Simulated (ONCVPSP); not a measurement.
# cerium (Ce): ONCV pseudisation with LDA (Perdew-Wang 92), scalar-relativistic reference atom.

- Element: Ce
- Generator: ONCVPSP 4.0.1
- Type: optimised norm-conserving Vanderbilt (ONCV)
- Functional: LDA (Perdew-Wang 92)
- Relativity: scalar-relativistic
- Frozen core: [Kr] 4d10
- Valence charge: 12
- Reference configuration: 4f1 5s2 5p6 5d1 (charge +2)
- Partial waves: 5s: rc 2.00 bohr, ncon 4, nbas 7, qcut 5.4 1/bohr, 2 projectors, debl 3.5 Ha; 5p: rc 2.25 bohr, ncon 3, nbas 7, qcut 6.8 1/bohr, 2 projectors, debl 1.9 Ha; 5d: rc 3.65 bohr, ncon 4, nbas 9, qcut 3.9 1/bohr, 2 projectors, debl 1.7 Ha; 4f: rc 1.50 bohr, ncon 3, nbas 7, qcut 13.7 1/bohr, 3 projectors, debl 1.1 Ha
- Local potential: polynomial inside 1.30 bohr (lpopt 5, dvloc0 2 Ha)
- Core correction: Teter function fitted to the true core (icmod 2), fcfact 0.6

All-electron outer shells of the reference configuration (LDA (PZ), scalar-relativistic, ld1.x):

| shell | level (eV) | outermost node (bohr) | outermost maximum (bohr) |
| --- | --- | --- | --- |
| 5s | -53.61 | 0.75 | 1.37 |
| 5p | -36.10 | 0.81 | 1.53 |
| 4f | -18.52 | – | 0.71 |
| 5d | -15.03 | 0.92 | 2.10 |

Results:

- Cutoffs needed: 65 Ha and 73 Ha (the cutoffs (Ha) at which the residual kinetic energy of the hardest occupied pseudo-wave falls to 1 and 0.1 mHa per electron)
- Ghost test: ghosts flagged at negative energy: s at -0.14 eV; GHOST(+) flagged for d at 64.9 eV, p at 128.3 eV; a true bound ghost makes a file unfit for plane-wave use
- Configuration tests: 3 of 4 tests not solved or not reliable
- rms error of d²Exc/dni dnj: 19.05 mHa without and 2.59 mHa with the model core

Generation and tests took about 5.9 s on one core of a shared server CPU.
